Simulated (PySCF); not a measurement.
PySCF was given this input:
```python
from pyscf import gto, scf, dft

mol = gto.M(
    atom='''
N     1.87452024   -0.19965284   -0.74330587
Ge    0.32672382    0.37046312   -0.32872632
O     0.30154708    1.90234095   -0.43023790
O    -0.34262066    0.02581002   -1.98634402
Br   -0.91018417   -0.51595527    1.27577402
H     2.65254173   -0.39839824   -0.06003655
H     1.98276103   -1.13257794   -1.49854010
H     1.02365902    2.50842613   -0.58021088
H    -1.34373898    0.11686619   -2.10374761
''',
    basis='sto-3g',
    verbose=4,
)

mf = dft.RKS(mol)
mf.xc = 'pbe0'
mf.kernel()
g = mf.nuc_grad_method()
grad = g.kernel()
```

**Question.** Estimate the nuclear repulsion energy that PBE0/STO-3G, gradient in PySCF returns for this input.

**Answer.** 738.5326 Eh

**Question.** What is the computed HOMO energy (PBE0/STO-3G, gradient)?

**Answer.** -3.40 eV

**Question.** Predict the total energy from PBE0/STO-3G, gradient.

**Answer.** -4803.227022 Ha

**Question.** Roughly what does it cost on one core?

**Answer.** roughly 15 core-seconds.
